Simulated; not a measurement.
Saddle point of CH$_{7}$NSSi, closed shell (CH₇NSSi ([CH3][SiH]([NH2])[SH]) → CH₄SSi ([CH3][SiH][S]) + NH₃ (still joined by a long Si–N bond); bonds formed: N2–H4; bonds broken: S3–H4; bonds weakened to dative contacts: Si1–N2), PBE0-D4/def2-TZVP structure:

Si1  (-0.492, 0.279, -0.410)
N2  (1.296, 0.707, -0.356)
S3  (-0.252, -0.509, -2.300)
H4  (1.102, 0.110, -1.537)
H5  (-1.234, 1.560, -0.258)
C6  (-0.893, -0.839, 1.023)
H7  (1.890, 0.234, 0.314)
H8  (1.548, 1.687, -0.409)
H9  (-0.786, -0.320, 1.979)
H10  (-0.251, -1.723, 1.017)
H11  (-1.927, -1.184, 0.938)
(Å)

Energies are electronic, without zero-point energy. Barriers and step energies count from the start structure reached by relaxing down the imaginary mode; all methods use the PBE0-D4 structures, on which another method's saddle can fall below an end. Computed with an electronic-structure code (basis: def2-TZVPP, with def2-QZVPP for the basis limit); correlated methods freeze the cores. B3LYP uses VWN-RPA correlation. Extrapolation: Hartree–Fock as exp(−7.88 √X), correlation as X^−2.97.

```tsv
method	barrier (eV)	step energy (eV)
SPW92	0.783	0.456
PBE-D4	0.952	0.462
BLYP-D4	1.116	0.519
r2SCAN-D4	?	0.487
B97M-V	?	0.444
PBE0-D4	1.093	0.490
B3LYP-D4	1.219	0.543
r2SCAN0-D4	1.163	0.502
BHLYP-D4	?	0.573
CAM-B3LYP-D4	1.284	0.590
wB97X-V	1.277	0.570
wB97M-V	1.241	0.534
B2PLYP	1.227	0.527
PBE-QIDH	1.181	0.498
RPA on PBE	1.276	0.569
HF	1.742	0.603
MP2	1.163	0.486
CCSD	1.366	0.557
CCSD(T)	1.263	0.527
```

(1) Fill in the withheld barriers. (Judge from chemistry; the value comes from the calculation.)

The T1 diagnostic stays at or below 0.012.

Results:

(1) Computed: r2SCAN-D4 1.068; BHLYP-D4 1.394; B97M-V 1.161 eV. Each is the energy of the saddle less that of the start structure, by the same method.

For comparison, the barrier by CCSD(T) at an estimated basis limit (MP2 extrapolated from triple and quadruple zeta, plus CCSD(T) − MP2 in triple zeta) is 1.234 eV.

Labels in which every atom is bracketed show which atoms are joined, not bond orders.

For scale, one of the runs: CCSD(T)/def2-TZVPP, 244 basis functions, launched by `dft run in.yaml --threads 4 --pin off --events-out ev --progress --plain --max-ram 9574MiB`. Time: 24 s of wall clock on 4 CPU threads of an Intel Xeon 6975P-C; the host was shared. Peak host memory: 5 GiB.
